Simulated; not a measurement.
Molecular dynamics of FH4InO2

input.yaml

```yaml
crystal:
  periodic: [false, false, false]
  atoms:
    - { symbol: In, position_ang: [-0.343876, -0.100778, -0.239865] }
    - { symbol: H, position_ang: [1.513014, -0.677099, 0.387377] }
    - { symbol: O, position_ang: [-0.327972, 0.505216, -2.113521] }
    - { symbol: O, position_ang: [-1.797139, -1.061804, 0.678678] }
    - { symbol: H, position_ang: [1.378027, 0.193534, 0.838686] }
    - { symbol: F, position_ang: [0.685861, 1.216776, 1.088051] }
    - { symbol: H, position_ang: [0.48543, 1.024431, -2.274404] }
    - { symbol: H, position_ang: [-1.593347, -1.100275, 1.634998] }
basis:
  gaussian: { orbitals: def2-SVP }
hamiltonian:
  xc: lda
md:
  timestep: 0.5
  n_steps: 200
  ensemble: nve
  temperature: 100.0
  initial_velocities: maxwell_boltzmann
  seed: 6646
```

Launched with:

```bash
$ dft run input.yaml --threads 2 --pin off --max-ram 3072MiB --backend cpu --events-out ev --progress --plain --runs-dir out
```

It starts at the highest image of a converged band, a first-order saddle point between two minima.

Output, in part (one step line in 4, the closing report, with atoms numbered from 0):

```
md step     0: t =     0.00 fs  T =   100.0 K  F+E_penalty+E_count = -11988.24087314 eV  E_kin = 0.077556 eV  conserved = -11988.16331714 eV  (27 SCF iters)
md step     4: t =     2.00 fs  T =    76.5 K  F+E_penalty+E_count = -11988.22221286 eV  E_kin = 0.059314 eV  conserved = -11988.16289881 eV  (31 SCF iters)
md step     8: t =     4.00 fs  T =    73.7 K  F+E_penalty+E_count = -11988.22040430 eV  E_kin = 0.057168 eV  conserved = -11988.16323624 eV  (31 SCF iters)
md step    12: t =     6.00 fs  T =    47.8 K  F+E_penalty+E_count = -11988.19999074 eV  E_kin = 0.037071 eV  conserved = -11988.16291993 eV  (32 SCF iters)
md step    16: t =     8.00 fs  T =    49.3 K  F+E_penalty+E_count = -11988.20137506 eV  E_kin = 0.038266 eV  conserved = -11988.16310918 eV  (32 SCF iters)
md step    20: t =    10.00 fs  T =    43.8 K  F+E_penalty+E_count = -11988.19707485 eV  E_kin = 0.034000 eV  conserved = -11988.16307504 eV  (31 SCF iters)
md step    24: t =    12.00 fs  T =    40.4 K  F+E_penalty+E_count = -11988.19437081 eV  E_kin = 0.031337 eV  conserved = -11988.16303382 eV  (32 SCF iters)
md step    28: t =    14.00 fs  T =    46.4 K  F+E_penalty+E_count = -11988.19909500 eV  E_kin = 0.035973 eV  conserved = -11988.16312180 eV  (31 SCF iters)
md step    32: t =    16.00 fs  T =    44.7 K  F+E_penalty+E_count = -11988.19760102 eV  E_kin = 0.034692 eV  conserved = -11988.16290941 eV  (31 SCF iters)
md step    36: t =    18.00 fs  T =    70.7 K  F+E_penalty+E_count = -11988.21810853 eV  E_kin = 0.054833 eV  conserved = -11988.16327552 eV  (28 SCF iters)
md step    40: t =    20.00 fs  T =    63.0 K  F+E_penalty+E_count = -11988.21173856 eV  E_kin = 0.048842 eV  conserved = -11988.16289688 eV  (32 SCF iters)
md step    44: t =    22.00 fs  T =    76.0 K  F+E_penalty+E_count = -11988.22225239 eV  E_kin = 0.058977 eV  conserved = -11988.16327559 eV  (33 SCF iters)
md step    48: t =    24.00 fs  T =    54.7 K  F+E_penalty+E_count = -11988.20529102 eV  E_kin = 0.042389 eV  conserved = -11988.16290249 eV  (33 SCF iters)
md step    52: t =    26.00 fs  T =    61.8 K  F+E_penalty+E_count = -11988.21104709 eV  E_kin = 0.047900 eV  conserved = -11988.16314671 eV  (33 SCF iters)
md step    56: t =    28.00 fs  T =    55.5 K  F+E_penalty+E_count = -11988.20604411 eV  E_kin = 0.043019 eV  conserved = -11988.16302538 eV  (33 SCF iters)
md step    60: t =    30.00 fs  T =    57.4 K  F+E_penalty+E_count = -11988.20759782 eV  E_kin = 0.044503 eV  conserved = -11988.16309508 eV  (33 SCF iters)
md step    64: t =    32.00 fs  T =    56.6 K  F+E_penalty+E_count = -11988.20700291 eV  E_kin = 0.043895 eV  conserved = -11988.16310787 eV  (33 SCF iters)
md step    68: t =    34.00 fs  T =    47.2 K  F+E_penalty+E_count = -11988.19956109 eV  E_kin = 0.036627 eV  conserved = -11988.16293432 eV  (33 SCF iters)
md step    72: t =    36.00 fs  T =    60.7 K  F+E_penalty+E_count = -11988.21033061 eV  E_kin = 0.047094 eV  conserved = -11988.16323664 eV  (33 SCF iters)
md step    76: t =    38.00 fs  T =    51.2 K  F+E_penalty+E_count = -11988.20255516 eV  E_kin = 0.039697 eV  conserved = -11988.16285814 eV  (33 SCF iters)
md step    80: t =    40.00 fs  T =    75.2 K  F+E_penalty+E_count = -11988.22156525 eV  E_kin = 0.058322 eV  conserved = -11988.16324295 eV  (33 SCF iters)
md step    84: t =    42.00 fs  T =    74.9 K  F+E_penalty+E_count = -11988.22095786 eV  E_kin = 0.058084 eV  conserved = -11988.16287413 eV  (33 SCF iters)
md step    88: t =    44.00 fs  T =   111.7 K  F+E_penalty+E_count = -11988.24975029 eV  E_kin = 0.086592 eV  conserved = -11988.16315862 eV  (32 SCF iters)
md step    92: t =    46.00 fs  T =   137.3 K  F+E_penalty+E_count = -11988.26950009 eV  E_kin = 0.106514 eV  conserved = -11988.16298618 eV  (32 SCF iters)
md step    96: t =    48.00 fs  T =   174.1 K  F+E_penalty+E_count = -11988.29837366 eV  E_kin = 0.135009 eV  conserved = -11988.16336434 eV  (31 SCF iters)
md step   100: t =    50.00 fs  T =   158.8 K  F+E_penalty+E_count = -11988.28627530 eV  E_kin = 0.123169 eV  conserved = -11988.16310660 eV  (32 SCF iters)
md step   104: t =    52.00 fs  T =   165.2 K  F+E_penalty+E_count = -11988.29107760 eV  E_kin = 0.128127 eV  conserved = -11988.16295100 eV  (32 SCF iters)
md step   108: t =    54.00 fs  T =   212.6 K  F+E_penalty+E_count = -11988.32846939 eV  E_kin = 0.164871 eV  conserved = -11988.16359855 eV  (31 SCF iters)
md step   112: t =    56.00 fs  T =   179.0 K  F+E_penalty+E_count = -11988.30159594 eV  E_kin = 0.138802 eV  conserved = -11988.16279412 eV  (32 SCF iters)
md step   116: t =    58.00 fs  T =   216.5 K  F+E_penalty+E_count = -11988.33120249 eV  E_kin = 0.167946 eV  conserved = -11988.16325618 eV  (32 SCF iters)
md step   120: t =    60.00 fs  T =   236.4 K  F+E_penalty+E_count = -11988.34671494 eV  E_kin = 0.183309 eV  conserved = -11988.16340570 eV  (31 SCF iters)
md step   124: t =    62.00 fs  T =   222.3 K  F+E_penalty+E_count = -11988.33530287 eV  E_kin = 0.172418 eV  conserved = -11988.16288464 eV  (32 SCF iters)
md step   128: t =    64.00 fs  T =   266.5 K  F+E_penalty+E_count = -11988.37015146 eV  E_kin = 0.206716 eV  conserved = -11988.16343545 eV  (31 SCF iters)
md step   132: t =    66.00 fs  T =   272.6 K  F+E_penalty+E_count = -11988.37462237 eV  E_kin = 0.211443 eV  conserved = -11988.16317974 eV  (31 SCF iters)
md step   136: t =    68.00 fs  T =   284.3 K  F+E_penalty+E_count = -11988.38337583 eV  E_kin = 0.220474 eV  conserved = -11988.16290210 eV  (32 SCF iters)
md step   140: t =    70.00 fs  T =   350.7 K  F+E_penalty+E_count = -11988.43553172 eV  E_kin = 0.271983 eV  conserved = -11988.16354860 eV  (31 SCF iters)
md step   144: t =    72.00 fs  T =   342.9 K  F+E_penalty+E_count = -11988.42889443 eV  E_kin = 0.265913 eV  conserved = -11988.16298163 eV  (31 SCF iters)
md step   148: t =    74.00 fs  T =   375.4 K  F+E_penalty+E_count = -11988.45447069 eV  E_kin = 0.291162 eV  conserved = -11988.16330822 eV  (31 SCF iters)
md step   152: t =    76.00 fs  T =   391.6 K  F+E_penalty+E_count = -11988.46710403 eV  E_kin = 0.303674 eV  conserved = -11988.16342961 eV  (31 SCF iters)
md step   156: t =    78.00 fs  T =   348.7 K  F+E_penalty+E_count = -11988.43317848 eV  E_kin = 0.270445 eV  conserved = -11988.16273396 eV  (31 SCF iters)
md step   160: t =    80.00 fs  T =   393.7 K  F+E_penalty+E_count = -11988.46894011 eV  E_kin = 0.305373 eV  conserved = -11988.16356723 eV  (31 SCF iters)
md step   164: t =    82.00 fs  T =   355.9 K  F+E_penalty+E_count = -11988.43908204 eV  E_kin = 0.276020 eV  conserved = -11988.16306222 eV  (30 SCF iters)
md step   168: t =    84.00 fs  T =   351.6 K  F+E_penalty+E_count = -11988.43582490 eV  E_kin = 0.272696 eV  conserved = -11988.16312888 eV  (32 SCF iters)
md step   172: t =    86.00 fs  T =   376.4 K  F+E_penalty+E_count = -11988.45535540 eV  E_kin = 0.291940 eV  conserved = -11988.16341523 eV  (31 SCF iters)
md step   176: t =    88.00 fs  T =   351.2 K  F+E_penalty+E_count = -11988.43528270 eV  E_kin = 0.272414 eV  conserved = -11988.16286880 eV  (32 SCF iters)
md step   180: t =    90.00 fs  T =   392.4 K  F+E_penalty+E_count = -11988.46764990 eV  E_kin = 0.304302 eV  conserved = -11988.16334775 eV  (31 SCF iters)
md step   184: t =    92.00 fs  T =   394.0 K  F+E_penalty+E_count = -11988.46900641 eV  E_kin = 0.305591 eV  conserved = -11988.16341533 eV  (29 SCF iters)
md step   188: t =    94.00 fs  T =   383.5 K  F+E_penalty+E_count = -11988.46051768 eV  E_kin = 0.297436 eV  conserved = -11988.16308190 eV  (31 SCF iters)
md step   192: t =    96.00 fs  T =   400.2 K  F+E_penalty+E_count = -11988.47384214 eV  E_kin = 0.310390 eV  conserved = -11988.16345198 eV  (30 SCF iters)
md step   196: t =    98.00 fs  T =   369.4 K  F+E_penalty+E_count = -11988.44942507 eV  E_kin = 0.286473 eV  conserved = -11988.16295190 eV  (31 SCF iters)
md step   200: t =   100.00 fs  T =   397.2 K  F+E_penalty+E_count = -11988.47158630 eV  E_kin = 0.308067 eV  conserved = -11988.16351880 eV  (28 SCF iters)
Total energy: -11988.47163623 eV, -440.5682065535 hartree
Atom 0 at    -0.319083    -0.221060    -0.261069 Å, force     0.347579     0.293084    -0.236766 eV/Å
Atom 1 at     1.231410    -0.713530     0.362239 Å, force     0.123150     0.093133     0.076416 eV/Å
Atom 2 at    -0.542098     0.660172    -2.037996 Å, force     0.216265    -0.070552     0.186433 eV/Å
Atom 3 at    -1.995361    -0.903164     0.517958 Å, force    -0.419942     0.653520    -0.795846 eV/Å
Atom 4 at     1.449518     0.887706     1.168292 Å, force    -0.342060     0.400249     0.072191 eV/Å
Atom 5 at     0.911956     1.675645     1.299685 Å, force     0.134236    -0.736715    -0.304889 eV/Å
Atom 6 at     0.349573     0.814712    -2.421713 Å, force    -0.249913    -0.000447     0.105025 eV/Å
Atom 7 at    -1.788017    -1.473324     1.256532 Å, force     0.190685    -0.632272     0.897435 eV/Å
Dipole moment:     0.748367    -0.326930     0.248145 e Å
```

All steps were run. The conserved energy stayed within 0.088 meV per atom of its start (net change -0.025 meV per atom), so the integration is sound. The system heated up, since it started high on the potential surface and ran downhill. A run of 0.1 ps of so small a system gives no equilibrium averages. The orbitals stay closed-shell, which can raise the energy where a bond breaks towards radicals; this wasn't checked here.

The step under study would form In1–F6, H2–H5 and break In1–H2, H5–F6. These pairs go: In1–F6 2.14 → 2.75 Å, H2–H5 0.99 → 1.81 Å, In1–H2 2.04 → 1.74 Å, H5–F6 1.26 → 0.96 Å. In the last frame they stand as before the step (other bonds may differ from the relaxed reactants and products). Also parted: In1–H5 2.05 → 2.53 Å. It ends as FH + H3InO2. Pairs count as bonded within 1.25 times the sum of covalent radii (0.12 Å more for H–H).

Last frame:

```xyz
8
Properties=species:S:1:pos:R:3
In -0.319 -0.221 -0.261
H 1.231 -0.714 0.362
O -0.542 0.660 -2.038
O -1.995 -0.903 0.518
H 1.450 0.888 1.168
F 0.912 1.676 1.300
H 0.350 0.815 -2.422
H -1.788 -1.473 1.256
```

Time of the run: 100 s on 2 threads of INTEL(R) XEON(R) PLATINUM 8581C CPU @ 2.10GHz (Emerald Rapids), with other jobs on the host, peak memory 0.14 GiB.
